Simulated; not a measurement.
Reactions of `CB(O)SCO`.

Program: an electronic-structure code. Geometries: PBE0-D4/def2-TZVP. ΔE: electronic, gas phase. CCSD(T)/CBS is the MP2 limit (def2-TZVPP, def2-QZVPP) plus CCSD(T) − MP2 in def2-TZVPP, frozen cores. This one scheme is used for every species. For Ge, Se outer-core shells are correlated without core-valence functions, which leaves a few kJ/mol of doubt a bond. Scalar relativity is left out up to krypton. Each species was taken in one conformer, which may not be the lowest.

**Question.** Order these by ΔE at CCSD(T)/CBS, lowest first. (Estimate.)
A. `CB(O)SCO` + `[OH][GeH]([OH])[Cl]` → `C[O][GeH]([OH])[Cl]` + `OBSCO`
B. `CB(O)SCO` + `CCN` → `CB(C)O` + `NCSCO`
C. `CB(O)SCO` + H₂Se → `CB(O)[SeH]` + `OCS`
D. `CB(O)SCO` + CH₃OH → `COCO` + `CB(O)S`
E. `CB(O)SCO` + CH₃OH → `COB(C)O` + `OCS`
F. `CB(O)SCO` + `NCCO` → `CB(O)CO` + `NCSCO`

**Answer.** E (-0.58 eV), D (-0.08 eV), C (+0.15 eV), B (+0.60 eV), F (+0.89 eV), A (+1.06 eV).

Largest T1 diagnostic: 0.013, for `OBSCO`.

Wall times of runs on species here: PBE0-D4/def2-TZVP vibrational analysis (11 runs), 4.5 s to 4.9 min each. They ran on 2 to 4 threads of various AMD EPYC, Arm Neoverse and Intel Xeon processors (where recorded). Some shared hosts; development build.
